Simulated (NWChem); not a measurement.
|  | SMILES | formula | geometry optimised at |
|---|---|---|---|
| A | C(C#N)=C=CN | C4H4N2 | B3LYP/6-31G* (spherical d) |
| B | CC(=O)C(F)F | C3H4F2O | B3LYP/6-31G* (spherical d) |
| C | c1cncnc1 | C4H4N2 | B3LYP/6-31G* (spherical d) |
| D | O=CCC(F)F | C3H4F2O | B3LYP/6-31G* (spherical d) |

Task: Rank by dipole moment, lowest first, as NWChem gives it at PBE/def2-SVP. Flexible species stand in one conformer each, which need not be the lowest.

Result: B (1.08 D), C (2.19 D), D (2.54 D), A (4.70 D)
